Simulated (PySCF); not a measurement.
B3LYP has the VWN-RPA correlation part, as in Gaussian. 

Level of theory: B3LYP-D3(BJ)/def2-TZVP in PySCF.

```python
import json, numpy as np
from pyscf import gto, dft
from fastk import lowrank_exchange
atoms = """
N      0.019581     2.314367    -0.320118
C      0.009965     1.176811    -0.142958
B     -0.003100    -0.366399     0.096697
O     -1.168657    -1.028550     0.269277
O      1.150911    -1.068869     0.136052
H     -1.957448    -0.479742     0.231723
H      1.948752    -0.547616     0.007466
"""
def scf(charge, spin, dm0=None):
    mol = gto.M(atom=atoms, basis='def2-tzvp', ecp={}, charge=charge, spin=spin, verbose=4, max_memory=3780)
    mf = dft.KS(mol, xc='b3lyp').density_fit(auxbasis="def2-universal-jkfit")
    mf.disp = 'd3bj'
    mf.grids.level = 3
    mf.conv_tol = 1e-8
    mf.max_cycle = 60
    mf.kernel(dm0)
    if not mf.converged:
        mf = mf.newton().run(mf.mo_coeff, mf.mo_occ).undo_soscf()
    return mf
mf = scf(0, 0)
lowrank_exchange(mf)  # same exchange matrices as the stock routine, built faster for response steps
e, occ = np.ravel(mf.mo_energy), np.ravel(mf.mo_occ)
ev = 27.211386245988
occupied, empty = np.sort(e[occ > 0]) * ev, np.sort(e[occ == 0]) * ev
print("highest occupied levels (eV):", np.round(occupied[-6:], 3))
print("lowest empty levels (eV):", np.round(empty[:6], 3))
res = dict(converged=bool(mf.converged), energy=mf.e_tot, dispersion=float(mf.get_dispersion()) if mf.do_disp() else 0.0, nlc=bool(mf.do_nlc()), nao=mf.mol.nao, cycles=mf.cycles,
           occupied=occupied[-8:].tolist(), empty=empty[:8].tolist(), dipole=mf.dip_moment().tolist(), s2=float(mf.spin_square()[0]),
           mulliken=mf.mulliken_pop(verbose=3)[1].tolist(), meta_lowdin=mf.mulliken_meta(verbose=3)[1].tolist())
mf.grids = dft.gen_grid.Grids(mf.mol).set(level=1).build()  # coarser grid for the response steps
for singlet, n in ((True, 6), (False, 3)):
    td = mf.TDA(); td.singlet = singlet; td.nstates = n; td.conv_tol = 1e-4; td.kernel(); td.analyze(verbose=3)
    res["singlets" if singlet else "triplets"] = dict(e=(td.e * ev).tolist(), converged=np.ravel(td.converged).tolist(), f=td.oscillator_strength().tolist() if singlet else None)
dm = mf.make_rdm1()
res["vertical"] = []
for charge, spin in [(1, 1)]:
    ion = scf(charge, spin, np.array([dm / 2, dm / 2]) if dm.ndim == 2 else dm.sum(0))
    res["vertical"].append(dict(charge=charge, spin=spin, energy=ion.e_tot, converged=bool(ion.converged), s2=float(ion.spin_square()[0]), homo=float(np.ravel(ion.mo_energy)[np.ravel(ion.mo_occ) > 0].max() * ev)))
json.dump(res, open("result.json", "w"))
```

Output (fastk is a local helper that only speeds up exchange builds; the second block of atomic charges is the meta-Löwdin one):

```
nuclear repulsion = 137.609223262087
number of shells = 63
number of NR pGTOs = 246
number of NR cGTOs = 167
basis = def2-tzvp
ecp = {}

******** <class 'pyscf.df.df_jk.DFRKS'> ********
method = DFRKS
initial guess = minao
damping factor = 0
level_shift factor = 0
DIIS = <class 'pyscf.scf.diis.CDIIS'>
diis_start_cycle = 1
diis_space = 8
diis_damp = 0
SCF conv_tol = 1e-08
SCF conv_tol_grad = None
SCF max_cycles = 60
direct_scf = False
XC library pyscf.dft.libxc version 7.1.2
    S. Lehtola, C. Steigemann, M. J. T. Oliveira, and M. A. L. Marques,  SoftwareX 7, 1–5 (2018)
XC functionals = b3lyp
    P. J. Stephens, F. J. Devlin, C. F. Chabalowski, and M. J. Frisch,  J. Phys. Chem. 98, 11623 (1994)
radial grids:
    Treutler-Ahlrichs [JCP 102, 346 (1995); DOI:10.1063/1.469408] (M4) radial grids

becke partition: Becke, JCP 88, 2547 (1988); DOI:10.1063/1.454033
grids dens level: 3
symmetrized grids: False
small_rho_cutoff = 0
Initial guess from minao.
tot grids = 89848
******** <class 'pyscf.df.df.DF'> ********
auxbasis = def2-universal-jkfit
Calc dispersion correction with DFTD3.
Parameters: xc=b3lyp, version=d3bj, atm=False
init E= -270.133821820015
  HOMO = -0.393804273564226  LUMO = -0.108490588106996  gap/eV = 7.76378
cycle= 1 E= -269.409310419999  delta_E= 0.725  |g|= 1.01  |ddm|= 2.25
  HOMO = -0.218624104901497  LUMO = -0.0237616553779176  gap/eV = 5.30248
cycle= 2 E= -268.995629028921  delta_E= 0.414  |g|=  1.8  |ddm|= 1.45
  HOMO = -0.351412971920889  LUMO = -0.0453259000267394  gap/eV = 8.32905
cycle= 3 E= -269.576739184979  delta_E= -0.581  |g|= 0.237  |ddm|= 0.976
  HOMO = -0.358061511346489  LUMO = -0.0561987080052475  gap/eV = 8.21411
cycle= 4 E= -269.584561953746  delta_E= -0.00782  |g|= 0.143  |ddm|= 0.183
  HOMO = -0.363851952960666  LUMO = -0.0595967830066328  gap/eV = 8.27920
cycle= 5 E= -269.588836521453  delta_E= -0.00427  |g|= 0.0243  |ddm|= 0.0941
  HOMO = -0.363766058626053  LUMO = -0.0562984488808027  gap/eV = 8.36662
cycle= 6 E= -269.588970090134  delta_E= -0.000134  |g|= 0.00254  |ddm|= 0.0205
  HOMO = -0.364085580980301  LUMO = -0.0562428796547998  gap/eV = 8.37683
cycle= 7 E= -269.588971297402  delta_E= -1.21e-06  |g|= 0.000633  |ddm|= 0.00152
  HOMO = -0.364096096101362  LUMO = -0.0562501706957796  gap/eV = 8.37691
cycle= 8 E= -269.588971383159  delta_E= -8.58e-08  |g|= 0.00016  |ddm|= 0.000613
  HOMO = -0.364103935845689  LUMO = -0.0562418445735808  gap/eV = 8.37735
cycle= 9 E= -269.588971389027  delta_E= -5.87e-09  |g|= 2.87e-05  |ddm|= 0.000128
  HOMO = -0.364110074769092  LUMO = -0.0562463331960998  gap/eV = 8.37740
Extra cycle  E= -269.588971388552  delta_E= 4.75e-10  |g|= 5.59e-05  |ddm|= 5.14e-05
converged SCF energy = -269.588971388552
highest occupied levels (eV): [-11.902 -11.137 -10.149  -9.991  -9.909  -9.908]
lowest empty levels (eV): [-1.531 -0.348 -0.202  1.465  2.294  2.34 ]
Calc dispersion correction with DFTD3.
Parameters: xc=b3lyp, version=d3bj, atm=False
Dipole moment(X, Y, Z, Debye): -0.00762, -0.89502,  0.13978
 ** Mulliken atomic charges  **
charge of    0N =      0.02357
charge of    1C =     -0.25636
charge of    2B =      0.29291
charge of    3O =     -0.36266
charge of    4O =     -0.36268
charge of    5H =      0.33261
charge of    6H =      0.33260
 ** Mulliken atomic charges  **
charge of    0N =     -0.17288
charge of    1C =     -0.02275
charge of    2B =      0.43905
charge of    3O =     -0.48879
charge of    4O =     -0.48879
charge of    5H =      0.36708
charge of    6H =      0.36708
tot grids = 30784

******** <class 'pyscf.tdscf.rks.TDA'> for <class 'pyscf.df.df_jk.DFRKS'> ********
nstates = 6 singlet
deg_eia_thresh = 1.000e-03
wfnsym = None
conv_tol = 0.0001
eigh lindep = 1e-12
eigh level_shift = 0
eigh max_cycle = 100

Excitation energies (eV)
[6.66452268 7.29387426 7.29740744 7.81858747 7.83796825 8.41576506]

** Singlet excitation energies and oscillator strengths **
Excited State   1:      6.66452 eV    186.04 nm  f=0.0000
Excited State   2:      7.29387 eV    169.98 nm  f=0.0247
Excited State   3:      7.29741 eV    169.90 nm  f=0.0048
Excited State   4:      7.81859 eV    158.58 nm  f=0.0755
Excited State   5:      7.83797 eV    158.18 nm  f=0.0000
Excited State   6:      8.41577 eV    147.32 nm  f=0.0088

******** <class 'pyscf.tdscf.rks.TDA'> for <class 'pyscf.df.df_jk.DFRKS'> ********
nstates = 3 triplet
deg_eia_thresh = 1.000e-03
wfnsym = None
conv_tol = 0.0001
eigh lindep = 1e-12
eigh level_shift = 0
eigh max_cycle = 100

Excitation energies (eV)
[5.71867287 6.13490907 6.43504918]

** Triplet excitation energies and oscillator strengths **
Excited State   1:      5.71867 eV    216.81 nm  f=0.0000
Excited State   2:      6.13491 eV    202.10 nm  f=0.0000
Excited State   3:      6.43505 eV    192.67 nm  f=0.0000

nuclear repulsion = 137.609223262087
number of shells = 63
number of NR pGTOs = 246
number of NR cGTOs = 167
basis = def2-tzvp
ecp = {}

******** <class 'pyscf.df.df_jk.DFUKS'> ********
method = DFUKS
initial guess = minao
damping factor = 0
level_shift factor = 0
DIIS = <class 'pyscf.scf.diis.CDIIS'>
diis_start_cycle = 1
diis_space = 8
diis_damp = 0
SCF conv_tol = 1e-08
SCF conv_tol_grad = None
SCF max_cycles = 60
direct_scf = False
number electrons alpha = 18  beta = 17
XC library pyscf.dft.libxc version 7.1.2
    S. Lehtola, C. Steigemann, M. J. T. Oliveira, and M. A. L. Marques,  SoftwareX 7, 1–5 (2018)
XC functionals = b3lyp
    P. J. Stephens, F. J. Devlin, C. F. Chabalowski, and M. J. Frisch,  J. Phys. Chem. 98, 11623 (1994)
radial grids:
    Treutler-Ahlrichs [JCP 102, 346 (1995); DOI:10.1063/1.469408] (M4) radial grids

becke partition: Becke, JCP 88, 2547 (1988); DOI:10.1063/1.454033
grids dens level: 3
symmetrized grids: False
small_rho_cutoff = 0
tot grids = 89848
******** <class 'pyscf.df.df.DF'> ********
auxbasis = def2-universal-jkfit
Calc dispersion correction with DFTD3.
Parameters: xc=b3lyp, version=d3bj, atm=False
init E= -269.588971388552
  alpha nocc = 18  HOMO = -0.364102133125679  LUMO = -0.056243245176578

WARN: beta  nocc = 17  HOMO -0.364156136164161 >= LUMO -0.364102133125679

WARN: HOMO -0.364102133125679 >= LUMO -0.364102133125679

cycle= 1 E= -269.059623315028  delta_E= 0.529  |g|= 0.299  |ddm|= 0.399
  alpha nocc = 18  HOMO = -0.56720657990725  LUMO = -0.416847188455073
  beta  nocc = 17  HOMO = -0.604754029735703  LUMO = -0.565728471899419
  HOMO = -0.567206579907  LUMO = -0.565728471899  gap/eV = 0.04022
cycle= 2 E= -268.780537727843  delta_E= 0.279  |g|= 0.814  |ddm|= 0.881
  alpha nocc = 18  HOMO = -0.646099804825365  LUMO = -0.34610335776285
  beta  nocc = 17  HOMO = -0.615636689819371  LUMO = -0.611964614272734
  HOMO = -0.615636689819  LUMO = -0.611964614273  gap/eV = 0.09992
cycle= 3 E= -269.064201569209  delta_E= -0.284  |g|= 0.306  |ddm|= 0.325
  alpha nocc = 18  HOMO = -0.638308106617922  LUMO = -0.310667273934211
  beta  nocc = 17  HOMO = -0.595293798715707  LUMO = -0.580520144836495
  HOMO = -0.595293798716  LUMO = -0.580520144836  gap/eV = 0.40201
cycle= 4 E= -269.069985626643  delta_E= -0.00578  |g|= 0.316  |ddm|= 0.596
  alpha nocc = 18  HOMO = -0.639449921511727  LUMO = -0.308274838592659
  beta  nocc = 17  HOMO = -0.582101942338561  LUMO = -0.570448007673328
  HOMO = -0.582101942339  LUMO = -0.570448007673  gap/eV = 0.31712
cycle= 5 E= -269.115724130577  delta_E= -0.0457  |g|= 0.169  |ddm|= 0.458
  alpha nocc = 18  HOMO = -0.631732301349137  LUMO = -0.301828605065189
  beta  nocc = 17  HOMO = -0.586388510877494  LUMO = -0.559942758328173
  HOMO = -0.586388510877  LUMO = -0.559942758328  gap/eV = 0.71963
cycle= 6 E= -269.130496907124  delta_E= -0.0148  |g|= 0.0523  |ddm|= 0.103
  alpha nocc = 18  HOMO = -0.630893276870441  LUMO = -0.300284428271357
  beta  nocc = 17  HOMO = -0.591501236552379  LUMO = -0.550696148625164
  HOMO = -0.591501236552  LUMO = -0.550696148625  gap/eV = 1.11036
cycle= 7 E= -269.130735642665  delta_E= -0.000239  |g|= 0.0483  |ddm|= 0.0214
  alpha nocc = 18  HOMO = -0.628937695902985  LUMO = -0.300471719895793
  beta  nocc = 17  HOMO = -0.592004481392532  LUMO = -0.55074617474984
  HOMO = -0.592004481393  LUMO = -0.55074617475  gap/eV = 1.12270
cycle= 8 E= -269.131645850028  delta_E= -0.00091  |g|= 0.0266  |ddm|= 0.0187
  alpha nocc = 18  HOMO = -0.627700811233393  LUMO = -0.29963247733345
  beta  nocc = 17  HOMO = -0.591557846231758  LUMO = -0.550784346267697
  HOMO = -0.591557846232  LUMO = -0.550784346268  gap/eV = 1.10950
cycle= 9 E= -269.131838539895  delta_E= -0.000193  |g|= 0.0179  |ddm|= 0.00769
  alpha nocc = 18  HOMO = -0.626611927719983  LUMO = -0.299231748278263
  beta  nocc = 17  HOMO = -0.591512049209193  LUMO = -0.550563234899396
  HOMO = -0.591512049209  LUMO = -0.550563234899  gap/eV = 1.11427
cycle= 10 E= -269.131936274601  delta_E= -9.77e-05  |g|= 0.0117  |ddm|= 0.00449
  alpha nocc = 18  HOMO = -0.625824367529121  LUMO = -0.298989355467572
  beta  nocc = 17  HOMO = -0.59140297921703  LUMO = -0.550615981563094
  HOMO = -0.591402979217  LUMO = -0.550615981563  gap/eV = 1.10987
cycle= 11 E= -269.131981644145  delta_E= -4.54e-05  |g|= 0.00737  |ddm|= 0.00325
  alpha nocc = 18  HOMO = -0.625127283715955  LUMO = -0.298774085268494
  beta  nocc = 17  HOMO = -0.591287840192834  LUMO = -0.550661078947545
  HOMO = -0.591287840193  LUMO = -0.550661078948  gap/eV = 1.10551
cycle= 12 E= -269.132005426713  delta_E= -2.38e-05  |g|= 0.00353  |ddm|= 0.00304
  alpha nocc = 18  HOMO = -0.624700086118941  LUMO = -0.298668320172681
  beta  nocc = 17  HOMO = -0.591316499302248  LUMO = -0.550694515429022
  HOMO = -0.591316499302  LUMO = -0.550694515429  gap/eV = 1.10538
cycle= 13 E= -269.13201209828  delta_E= -6.67e-06  |g|= 0.00148  |ddm|= 0.00299
  alpha nocc = 18  HOMO = -0.624328116199755  LUMO = -0.298501798049532
  beta  nocc = 17  HOMO = -0.591130850890824  LUMO = -0.550629896965741
  HOMO = -0.591130850891  LUMO = -0.550629896966  gap/eV = 1.10209
cycle= 14 E= -269.132013523454  delta_E= -1.43e-06  |g|= 0.000219  |ddm|= 0.00126
  alpha nocc = 18  HOMO = -0.624301293009278  LUMO = -0.298520360876601
  beta  nocc = 17  HOMO = -0.591130745159891  LUMO = -0.550657056312971
  HOMO = -0.59113074516  LUMO = -0.550657056313  gap/eV = 1.10135
cycle= 15 E= -269.132013592652  delta_E= -6.92e-08  |g|= 0.000131  |ddm|= 0.000649
  alpha nocc = 18  HOMO = -0.624272793538067  LUMO = -0.29851221426814
  beta  nocc = 17  HOMO = -0.591118459781836  LUMO = -0.550650909677294
  HOMO = -0.591118459782  LUMO = -0.550650909677  gap/eV = 1.10118
cycle= 16 E= -269.132013604566  delta_E= -1.19e-08  |g|= 7.06e-05  |ddm|= 0.000196
  alpha nocc = 18  HOMO = -0.624260894799961  LUMO = -0.298507217868508
  beta  nocc = 17  HOMO = -0.591114760396039  LUMO = -0.550647147944325
  HOMO = -0.591114760396  LUMO = -0.550647147944  gap/eV = 1.10118
cycle= 17 E= -269.132013607321  delta_E= -2.75e-09  |g|= 3.89e-05  |ddm|= 6e-05
  alpha nocc = 18  HOMO = -0.624247819505322  LUMO = -0.298508616332942
  beta  nocc = 17  HOMO = -0.591112351822993  LUMO = -0.550647103466009
  HOMO = -0.591112351823  LUMO = -0.550647103466  gap/eV = 1.10112
Extra cycle  E= -269.132013596618  delta_E= 1.07e-08  |g|= 0.000146  |ddm|= 0.000125
converged SCF energy = -269.132013596618  <S^2> = 0.76240126  2S+1 = 2.012363
```

Cost: about 2.9 core-minutes (a rough figure).
